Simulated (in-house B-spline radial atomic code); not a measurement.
Configurations of the thorium ion Th²⁺, with energies counted from [Rn] (5f5/2)1 (6d3/2)1. All numbers are computed (Dirac-Hartree-Fock, average of each configuration as written; Fermi nucleus of rms radius 5.7848 fm) with an all-electron radial atomic-structure program (B-spline basis), not measured. Energies include first-order Breit, QED and recoil terms.

Occupations are held fixed; configurations that lie above the ionisation limit could autoionise.

```csv
configuration,E - E(ref) (eV),highest orbital,its <r> (bohr)
[Rn] (6d5/2)2,0.27575,6d5/2,2.824
[Rn] (5g9/2)1 (6d5/2)1,12.941,5g9/2,9.084
[Rn] (5f5/2)1 (9d3/2)1,13.424,9d3/2,16.53
[Rn] (5f7/2)1 (9f5/2)1,15.058,9f5/2,23.87
[Xe] 4f14 5d10 (5f5/2)1 6s2 (6p1/2)2 (6p3/2)3 (6d5/2)1 (8p1/2)1,29.51,8p1/2,8.006
[Xe] 4f14 5d10 (5f5/2)1 6s2 (6p1/2)1 (6p3/2)4 (6d5/2)1 (10d3/2)1,42.23,10d3/2,22.81
[Xe] 4f14 (5d3/2)3 (5d5/2)6 (5f5/2)1 6s2 6p6 (6d5/2)1 10s1,109.63,10s1/2,16.47
```

Task: Order these further configurations by energy, lowest first.
A. [Rn] (5f5/2)1 (6d5/2)1
B. [Xe] 4f14 5d10 (5f7/2)1 6s2 (6p1/2)1 (6p3/2)4 (6d5/2)1 (9g9/2)1
C. [Rn] (5f5/2)1 (6g9/2)1
D. [Xe] 4f14 (5d3/2)3 (5d5/2)6 (5f7/2)1 6s2 6p6 (6d5/2)1 (9p1/2)1
E. [Rn] (5f7/2)1 (6d5/2)1

Result: A (0.57951 eV), E (0.87607 eV), C (13.541 eV), B (43.303 eV), D (107.99 eV).

Task: How far above the reference does [Rn] (5f5/2)1 (9p1/2)1 lie?

Result: 12.213 eV; its least bound orbital is 9p1/2 with <r> = 12.73 bohr.

Task: How far above the reference does [Rn] (5f7/2)1 (10d5/2)1 lie?

Result: 14.879 eV; its least bound orbital is 10d5/2 with <r> = 23.16 bohr.

Cost: 15 timed runs behind this took 1.7 to 7 s of wall time each (median 2 s), on one thread (processor not recorded).
